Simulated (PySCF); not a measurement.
Job file and geometry (Å, from GFN2-xTB) of an NMR shielding run on SMILES S[C@]12C[SiH2][C@H](C1)C2, C$_{5}$H$_{10}$SSi, GIAO PBE0/pcSseg-1 NMR shielding, non-relativistic, gas phase (PySCF); density fitting, a coarse starting grid and PySCF grid level 2 are the driver's defaults:

```
$ OMP_NUM_THREADS=1 python probes_run.py task.json out

{"job": {"kind": "nmr", "xc": "PBE0", "basis": "pcSseg-1"}, "charge": 0, "multiplicity": 1}
S      2.395005    -0.845554    -0.858282
C      0.752744    -0.257662    -0.313518
C     -0.047292    -1.280269     0.483544
Si    -1.638656    -0.254068     0.779360
C     -0.767662     1.127309    -0.199238
C     -0.180087     0.324545    -1.375542
C      0.643126     1.083863     0.416787
H      2.870276    -1.013205     0.374173
H     -0.197294    -2.188584    -0.099036
H      0.480912    -1.562096     1.394992
H     -1.859979     0.085450     2.183748
H     -2.820363    -0.786252     0.106180
H     -1.218703     2.094193    -0.401175
H      0.350532     0.953530    -2.089458
H     -0.820742    -0.375403    -1.910229
H      0.744077     1.068306     1.501935
H      1.307106     1.837928    -0.004150
```

Question: Write the output of this run.

Answer: 
```
coarse grid: 14880 points
cycle   1  E = -883.5580129371  dE =  9.781e-01  |g| = 4.034e-01  |ddm| = 3.810e+00
cycle   2  E = -883.5397774979  dE =  1.824e-02  |g| = 4.947e-01  |ddm| = 9.058e-01
cycle   3  E = -883.6027044291  dE = -6.293e-02  |g| = 6.719e-02  |ddm| = 5.570e-01
cycle   4  E = -883.6036176445  dE = -9.132e-04  |g| = 3.162e-02  |ddm| = 1.216e-01
cycle   5  E = -883.6038433221  dE = -2.257e-04  |g| = 6.243e-03  |ddm| = 3.664e-02
cycle   6  E = -883.6038517336  dE = -8.411e-06  |g| = 2.402e-03  |ddm| = 9.301e-03
final grid: 133432 points
cycle   7  E = -883.6495400102  dE = -3.622e-05  |g| = 9.774e-03  |ddm| = 4.222e-02
cycle   8  E = -883.6495154478  dE =  2.456e-05  |g| = 1.389e-02  |ddm| = 2.508e-02
cycle   9  E = -883.6495634837  dE = -4.804e-05  |g| = 1.196e-03  |ddm| = 1.592e-02
cycle  10  E = -883.6495638091  dE = -3.254e-07  |g| = 3.178e-04  |ddm| = 1.787e-03
cycle  11  E = -883.6495638323  dE = -2.322e-08  |g| = 7.138e-05  |ddm| = 3.376e-04
cycle  12  E = -883.6495638334  dE = -1.044e-09  |g| = 2.464e-05  |ddm| = 9.168e-05
cycle  13  E = -883.6495638335  dE = -1.451e-10  |g| = 4.959e-06  |ddm| = 3.379e-05
converged SCF energy = -883.6495638335

GIAO shielding tensors (ppm)
atom      isotropic    diamagn.    paramagn.     s11        s22        s33       span
  0 S      512.314    1055.163    -542.849    311.221    444.730    780.991    469.771
  1 C      133.385     250.432    -117.048    114.653    120.986    164.515     49.862
  2 C      160.827     249.542     -88.715    140.571    149.616    192.294     51.723
  3 Si     386.871     879.167    -492.296    365.670    379.981    414.961     49.291
  4 C      164.913     251.855     -86.941    144.762    171.673    178.306     33.544
  5 C      145.422     250.818    -105.396    132.111    146.135    158.020     25.910
  6 C      139.108     251.219    -112.111    122.760    137.352    157.212     34.452
  7 H       29.806      29.951      -0.145     23.108     27.910     38.400     15.292
  8 H       30.207      30.481      -0.274     26.184     28.148     36.289     10.105
  9 H       30.607      31.248      -0.641     26.453     28.911     36.456     10.003
 10 H       27.564      29.028      -1.464     24.046     24.705     33.941      9.895
 11 H       27.522      28.957      -1.436     24.021     24.541     34.004      9.983
 12 H       29.800      31.446      -1.645     24.881     26.375     38.145     13.263
 13 H       29.541      31.777      -2.236     26.410     27.574     34.639      8.229
 14 H       30.423      31.653      -1.231     25.945     27.936     37.387     11.442
 15 H       30.403      32.274      -1.871     26.256     28.255     36.698     10.442
 16 H       29.535      32.170      -2.635     26.775     27.752     34.079      7.304
```

Question: Turn these shieldings into chemical shifts. δ = σ(ref) − σ, references computed at the same level: CS2 for 33S (σref 503.73); 13C (σref 186.93), 29Si (σref 349.16), 1H (σref 31.72) against TMS.

Answer: Averaging equivalent atoms: S 0: -9; C 1: 53.5; C 5/6: 44.7; C 2: 26.1; C 4: 22.0; Si 3: -37.7; H 10/11: 4.17; H 13/16: 2.18; H 12: 1.92; H 7: 1.91; H 8/9: 1.31; H 14/15: 1.30 ppm. 

Size and cost of the density-fitted run: 183 basis functions, 66 s wall time on 1 thread of an Arm Neoverse N1, shared host; peak memory 0.84 GiB.
